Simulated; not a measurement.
Results of a calculation; reference values are marked as such.
U V, configuration [Rn] 5f2. Code: a radial shooting solver on a logarithmic mesh with Libxc functionals. Model: scalar-relativistic Kohn-Sham, PBEsol, spin-unpolarised, spherical densities, point nucleus.

Normalised radial functions P(r) = r R(r), r in bohr:

```
   r/bohr * 4f, o 7s (the largest magnitude, 1.74, reaches the edge; | marks zero, & curves that meet)
0.0008689                             &
 0.001187                             *o
 0.001609                             *o
 0.002198                             *o
 0.003002                             *o
 0.004102                             *o
 0.005559                             *o
 0.007595                             *o
  0.01038                             *o
  0.01406                             &
  0.01921                             &
  0.02624                            o*
  0.03557                            o*
  0.04859                            o|*
  0.06638                             o  *
  0.09069                             | o   *
   0.1229                             | o         *
   0.1679                             o                  *
   0.2294                          o  |                         *
   0.3109                           o |                          *
   0.4247                             |  o                  *
   0.5802                             |   o        *
   0.7864                            o|    *
    1.074                       o     |*
    1.468                          o  *
    2.005                             *    o
    2.717                             *          o
    3.712                             *        o
    5.072                             *  o
    6.873                             *o
     9.39                             &
```

4f: eigenvalue -411.79 eV, 0 radial nodes, <r> = 0.355 bohr, 90 % of the charge inside 0.550 bohr. 7s (empty): eigenvalue -30.255 eV, 6 radial nodes at r = 0.0154, 0.0632, 0.162, 0.355, 0.752, 1.68 bohr, <r> = 3.04 bohr, 90 % of the charge inside 4.24 bohr.

Timing: the calculation behind this took 0.26 s (wall time) on one thread (processor not recorded).
